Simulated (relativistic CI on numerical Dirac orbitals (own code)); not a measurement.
**Cm²⁵⁺: computed level list**

Computed by Dirac-Coulomb-Breit CI, orbitals from a KLI potential per configuration, QED by a radiative potential, unscaled Slater integrals (own radial code, finite nucleus).

Configurations in the expansion (outside the closed core [Kr] 4d10 4f14): 5s2.5p6.5d3, 5s2.5p6.5d2.5f, 5s2.5p5.5d4, 5s2.5p6.5d2.6s, 5s2.5p6.5d2.5g, 5s.5p6.5d4, 5s2.5p6.5d2.6p, 5s2.5p6.5d.5f.6s, 5s.5p6.5d3.5f, 5s2.5p6.5d.6s.6p, 5s2.5p6.5d.5f2, 5s2.5p6.5f3, 5s2.5p6.5f2.6s, 5s2.5p6.5f2.5g, 5s2.5p6.5f2.6p, 5s2.5p6.5d.6s2, 5s2.5p6.5f.6s2, 5s2.5p6.5g.6s2, 5s2.5p6.6s2.6p, 5s2.5p6.5d.5g2, 5s2.5p6.5f.5g2, 5s2.5p6.5g2.6s, 5s2.5p6.5g3, 5s2.5p6.5g2.6p, 5p6.5d5, 5p5.5d6, 5s2.5p6.5d.5f.6p, 5s2.5p6.5f.6s.6p, 5s2.5p6.5f.5g.6p, 5s2.5p6.5f.6p2. Double excitations out of closed p, d and f shells are left out; levels of such configurations are missing from the list, as are those of other unlisted configurations, and high levels can miss mixing partners. These lack a partner that the ground configuration has and come out too high: 5s.5p6.5d3.5f.

The lowest level is 5s2.5p6.5d3 4F_3/2, with 47 % of that term; Hund's rules for 5s2.5p6.5d3 give 4F with J = 3/2, in agreement.

```tsv
No.	Configuration	Term	J	E (eV)	%	Next component (%)	Lifetime (s)	jj configuration (%)
1	5s2.5p6.5d3	4F	3/2	0.000	47	38 2D		5d3/2^3 (98)
2	5s2.5p6.5d3	4F	5/2	12.207	83	15 2D	4.31e-05	5d3/2^2 5d5/2 (99)
3	5s2.5p6.5d3	4P	3/2	13.612	39	31 4F	5.40e-05	5d3/2^2 5d5/2 (98)
4	5s2.5p6.5d3	2G	7/2	14.857	48	35 4F	6.03e-03	5d3/2^2 5d5/2 (96)
5	5s2.5p6.5d3	4P	1/2	14.888	59	41 2P	1.41e-04	5d3/2^2 5d5/2 (99)
6	5s2.5p6.5d3	2H	9/2	15.124	44	42 2G	1.39e+01	5d3/2^2 5d5/2 (99)
7	5s2.5p6.5d3	2D	5/2	20.294	40	38 4P	3.24e-04	5d3/2^2 5d5/2 (93)
8	5s2.5p6.5d3	4F	7/2	26.723	63	34 2G	2.29e-05	5d3/2 5d5/2^2 (98)
9	5s2.5p6.5d3	4F	9/2	27.999	51	42 2H	3.96e-05	5d3/2 5d5/2^2 (97)
10	5s2.5p6.5d3	4P	3/2	28.752	41	38 2D	1.91e-05	5d3/2 5d5/2^2 (99)
11	5s2.5p6.5d3	2P	1/2	29.463	58	41 4P	2.95e-05	5d3/2 5d5/2^2 (99)
12	5s2.5p6.5d3	2D	5/2	29.974	39	36 4P	3.72e-05	5d3/2 5d5/2^2 (93)
13	5s2.5p6.5d3	2H	11/2	30.585	100		9.44e-05	5d3/2 5d5/2^2 (100)
14	5s2.5p6.5d3	2D	5/2	31.977	45	40 2F	5.97e-05	5d3/2 5d5/2^2 (97)
15	5s2.5p6.5d3	2F	7/2	32.402	80	18 2G	7.30e-05	5d3/2 5d5/2^2 (98)
16	5s2.5p6.5d3	2D	3/2	36.677	75	20 2P	3.44e-05	5d3/2 5d5/2^2 (93)
17	5s2.5p6.5d3	2G	9/2	42.299	51	35 4F	1.90e-05	5d5/2^3 (98)
18	5s2.5p6.5d3	2D	3/2	45.321	47	38 2P	1.80e-05	5d5/2^3 (94)
19	5s2.5p6.5d3	2D	5/2	47.814	60	23 2F	1.42e-05	5d5/2^3 (96)
20	5s2.5p5.5d4	4P°	3/2	111.083	21	18 4D°	2.85e-10	5p3/2^3 5d3/2^4 (92)
21	5s2.5p5.5d4	6D°	5/2	120.842	32	22 4D°	2.52e-10	5p3/2^3 5d3/2^3 5d5/2 (92)
22	5s2.5p5.5d4	6D°	7/2	123.286	26	21 4D°	2.47e-10	5p3/2^3 5d3/2^3 5d5/2 (85)
23	5s2.5p5.5d4	4P°	1/2	123.461	29	25 6D°	9.87e-11	5p3/2^3 5d3/2^3 5d5/2 (94)
24	5s2.5p5.5d4	4F°	9/2	123.789	30	19 4G°	3.42e-10	5p3/2^3 5d3/2^3 5d5/2 (89)
25	5s2.5p5.5d4	2D°	3/2	124.212	26	23 4F°	2.58e-10	5p3/2^3 5d3/2^3 5d5/2 (93)
26	5s2.5p5.5d4	4G°	11/2	125.857	35	24 2H°	6.00e-10	5p3/2^3 5d3/2^3 5d5/2 (94)
27	5s2.5p5.5d4	2G°	7/2	125.961	24	21 2F°	2.51e-10	5p3/2^3 5d3/2^3 5d5/2 (92)
28	5s2.5p5.5d4	4F°	5/2	127.450	28	19 2F°	1.71e-10	5p3/2^3 5d3/2^3 5d5/2 (92)
29	5s2.5p5.5d4	4D°	3/2	127.781	24	19 4P°	2.44e-10	5p3/2^3 5d3/2^3 5d5/2 (85)
30	5s2.5p5.5d4	4D°	5/2	129.145	26	18 4F°	1.31e-10	5p3/2^3 5d3/2^3 5d5/2 (86)
```

Energies count from the lowest computed level; ° marks odd parity; lifetimes are radiative, by E1, M1, E2, M2, E3 decay to levels of this space only. Filled j subshells are mostly left out of the jj labels.

The mean weight of the leading LS term, summed over parents, in these 30 levels is 46 %, and that of the leading jj configuration (from the same eigenvectors) 95 %, so jj coupling describes them better and the LS labels are nominal.

At this charge energies of transitions that change n are usually good to better than 1 %, and those within a shell (Δn = 0) to a few per cent. Terms inside the open d or f shell come out 10 to 20 % too wide with unscaled integrals.

LS names give the leading component of a level, which can be under half, so a name can repeat, a term be missing and a line seem to break the LS rules.

Run time: the calculation behind this took 5.6 s of wall time on one thread of AMD EPYC 7R43 (Zen 3). The host was shared, so the time is rough.
